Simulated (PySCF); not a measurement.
An unknown is described by computed data only.

Formula: C3H10SSeSi.

| Item | Value |
| --- | --- |
| Triplet | lowest triplet excitation (Tamm–Dancoff): 4.24 eV [TDA CAM-B3LYP/def2-SVPD] |
| Dipole | 1.73 D [CAM-B3LYP/def2-SVPD] |
| 1H NMR | chemical shifts (computed TMS as zero) by class: 4.51 (3 H), 2.61 (2 H), 2.38 (2 H), 1.73 (3 H) ppm [GIAO PBE0/pcSseg-1] |
| 13C NMR | chemical shifts (computed TMS as zero) by class: 31.9 (1 C), 31.0 (1 C), 10.6 (1 C) ppm [GIAO PBE0/pcSseg-1] |
| Rotational structure | rotational constants A, B, C: 2.547, 0.806, 0.732 GHz [PBE0-D3(BJ)/def2-SVP] |
| Valence photoelectron | vertical ionisation energy: 8.15 eV [ΔSCF CAM-B3LYP/def2-SVPD] |

Gas-phase values; electronic properties from PySCF, density fitting. Levels stand in brackets. Geometry: PBE0-D3(BJ)/def2-SVP, one conformer, isolated molecule. Relativistic effects, spin–orbit coupling among them, are left out although an element past zinc is present. NMR classes are plain means over equivalent atoms (diastereotopic ones count apart unless rotation or inversion swaps them), as if these changed places fast.

Q: What is the compound? Reason from the data.

A: Numbering: `[CH3:1][Se:2][CH2:3][CH2:4][S:5][SiH3:6]`. 3 carbons fall into 3 classes; from least to most shielded: sp3 carbon bound to selenium [C3] (31.9 ppm), sp3 carbon bound to sulfur [C4] (31.0 ppm), sp3 carbon bound to selenium [C1] (10.6 ppm). Hydrogen classes from least to most shielded: 3 H on an SiH3 silicon, Si6 (4.51 ppm), 2 H on an sp3 carbon bound to sulfur, C4 (2.61 ppm), 2 H on an sp3 carbon bound to selenium, C3 (2.38 ppm, a mean of values up to 0.9 ppm apart in this geometry), 3 H on an sp3 carbon bound to selenium, C1 (1.73 ppm, a mean of values up to 0.6 ppm apart in this geometry). The first electron is taken from the HOMO, whose largest Löwdin shares are 0.69 on the selenium bonded to 2 C, 0.09 on an sp3 carbon bound to selenium, 0.08 on an sp3 carbon bound to selenium and 0.06 on the sulfur bonded to C and Si. The optimised geometry has point group C1 and is an asymmetric top. Structure: `C[Se]CCS[SiH3]`. The assignments are read from this structure; whether some other isomer fits the data as well wasn't checked. NMR values of atoms bound to Se lack the spin–orbit term that these neighbours bring.

Shape of the structure used: `[CH3:1][Se:2][CH2:3][CH2:4][S:5][SiH3:6]`: C1–Se2–C3–C4 49°, Se2–C3–C4–S5 49°, C3–C4–S5–Si6 56°.

Wall times with 16 atoms in the input: PBE0/pcSseg-1 NMR shielding, 24 s; PBE0-D3(BJ)/def2-SVP geometry optimisation, 68 s; TDDFT CAM-B3LYP/def2-SVPD, 3.3 min. They ran on one thread (processor not recorded). This isn't a like-for-like benchmark.
